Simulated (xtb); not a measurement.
The xtb input for the trifluoroacetate anion, set to a triplet at a fixed, unrelaxed geometry (an excited state: the ground state is a closed-shell singlet):
```
$ xtb mol.xyz --gfn 1 --chrg -1 --uhf 2 --json

# file mol.xyz
7

O      1.46064015    -1.26075785     0.19324123
C      1.11662273    -0.10515873     0.01193788
O      1.70559003     0.94756873    -0.16051919
C     -0.52725742     0.05945993    -0.00506733
F     -1.12424353    -0.41863818     1.11869787
F     -0.96678271     1.33724450    -0.11999282
F     -1.11631080    -0.60975015    -1.03237168
```

### Question
What is the computed total energy (GFN1-xTB (xtb))?

### Answer
-29.1177 Eh

### Question
What are the computed Mulliken partial charges in atom order (GFN1-xTB)?

### Answer
O1 -0.61, C2 0.41, O3 -0.62, C4 0.62, F5 -0.27, F6 -0.26, F7 -0.27
